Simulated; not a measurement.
Results of a calculation; reference values are marked as such.
Correlation energies from several functionals, in hartree. Species: Zn+ [Ar] 3d10 4s1; Ac3+ [Rn]; Ta5+ [Xe] 4f14; Dy56+ [Ne]; As [Ar] 3d10 4s2 4p3. Code: a radial shooting solver on a logarithmic mesh with Libxc functionals. Model: non-relativistic Kohn-Sham, exchange-only B88, spin-polarised, spherical densities, point nucleus. Every spin shell is full or empty, so the densities are truly spherical. Functionals are evaluated on that one density, not self-consistently.

| functional | Zn+ | Ac3+ | Ta5+ | Dy56+ | As |
|---|---|---|---|---|---|
| PW92 | -2.6056 | -9.1854 | -7.2286 | -1.3905 | -2.9252 |
| VWN5 | -2.6182 | -9.2217 | -7.2588 | -1.3942 | -2.9393 |
| Wigner | -1.5230 | -4.6731 | -3.7110 | -0.55932 | -1.6697 |
| Chachiyo | -2.5656 | -9.0899 | -7.1504 | -1.3848 | -2.8803 |
| LYP | -1.3961 | -4.7389 | -3.7488 | -0.49752 | -1.5557 |
| P86 | -1.5588 | -6.0960 | -4.7113 | -0.89142 | -1.7706 |
| SCAN | -1.3904 | -5.4468 | -4.2275 | -0.44034 | -1.5681 |
| Tao-Mo | -1.3102 | -5.3079 | -4.0889 | -0.41346 | -1.4839 |

Cost: 5 timed runs behind this took 0.13 to 0.42 s of wall time each (median 0.27 s), on one thread (processor not recorded).
